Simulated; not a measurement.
One reagent, a row of partners

Four-centre ligand exchange: H₂O meets different compounds of Si. Each row is one chosen step, not always the lowest open to these reactants.

Gas-phase electronic energies, without zero-point energy, by CCSD(T) at an estimated basis limit (MP2 extrapolated from triple and quadruple zeta, plus CCSD(T) − MP2 in triple zeta); the program, def2-TZVPP and QZVPP, frozen cores, on PBE0-D4/def2-TZVP structures. Extrapolation: Hartree–Fock as exp(−7.88 √X), correlation as X^−2.97. All energies, in kcal/mol, count from the separated reactants, without counterpoise correction; the start and end structures are the complexes reached by relaxing down from the saddle, and deeper ones may exist. Brackets give SMILES, or, where every atom is bracketed, only which atoms are joined. Steps whose reference was doubtful or whose search ended elsewhere are left out.

| reactants | products | broken | formed | start structure | saddle | end structure | saddle by PBE-D4/TZ |
| --- | --- | --- | --- | --- | --- | --- | --- |
| CH₆Cl₂Si₂ ([CH3][Si]([SiH3])([Cl])[Cl]) + H₂O | CH₄Cl₂OSi ([CH3][Si]([OH])([Cl])[Cl]) + SiH₄ | H–O, Si–Si | H–Si, O–Si | -4.30 | 40.71 | -28.45 | 31.49 |
| Si₂NH₇ ([NH2][SiH2][SiH3]) + H₂O | Si₂H₆O ([OH][SiH2][SiH3]) + NH₃ | H–O, N–Si | H–N, O–Si | -5.37 | 20.43 | -13.49 | 12.39 |
| SiCl₄ ([Cl][Si]([Cl])([Cl])[Cl]) + H₂O | SiHCl₃O ([OH][Si]([Cl])([Cl])[Cl]) + HCl | Cl–Si, H–O | Cl–H, O–Si | -1.76 | 23.58 | -7.00 | 17.58 |
| Si₄H₉ClO₃ ([SiH3][O][Si]([Cl])([O][SiH3])[O][SiH3]) + H₂O | Si₃H₇ClO₃ ([OH][Si]([Cl])([O][SiH3])[O][SiH3]) + SiH₄O ([OH][SiH3]) | H–O, O–Si | H–O, O–Si | -5.66 | 26.46 | -1.02 | 19.02 |
| SiHF₃ ([F][SiH]([F])[F]) + H₂O | SiH₂OF₂ ([OH][SiH]([F])[F]) + HF | F–Si, H–O | F–H, O–Si | -2.55 | ? | 2.73 | 18.33 |
| SiF₄ ([F][Si]([F])([F])[F]) + H₂O | SiHOF₃ ([OH][Si]([F])([F])[F]) + HF | F–Si, H–O | F–H, O–Si | -3.76 | 26.46 | 2.80 | 19.22 |

Task: Fit a straight line of the saddle against the PBE-D4 saddle to the 5 complete rows, and use it to predict the missing value.

Result: Means: x̄ = 19.94, ȳ = 27.53. Σ(x − x̄)(y − ȳ) = 216.9 and Σ(x − x̄)² = 197.3, so the slope is 1.099 (correlation 0.99). For x = 18.33: y = 27.53 + 1.099 × (18.33 − (19.94)) = 25.76 kcal/mol. The calculation gives 25.76 kcal/mol, so the line misses by 0.00 kcal/mol.

Above its own start structure that saddle lies 28.31 kcal/mol.

Task: How do the PBE-D4 saddles lie against the coupled-cluster estimate?

Result: All lower, by 6.01 to 9.22 kcal/mol.

The T1 diagnostic stays at or below 0.013.

For scale, one of the runs: CCSD(T)/def2-TZVPP, 488 basis functions, launched by `dft run in.yaml --threads 4 --pin off --events-out ev --progress --plain --max-ram 66560MiB --backend cuda --devices 0, --max-vram 37GiB`. Hardware: 4 CPU threads of an AMD EPYC 7R13 and a share of one NVIDIA H100, shared host. Wall time 66 s; peak host memory 1.3 GiB.
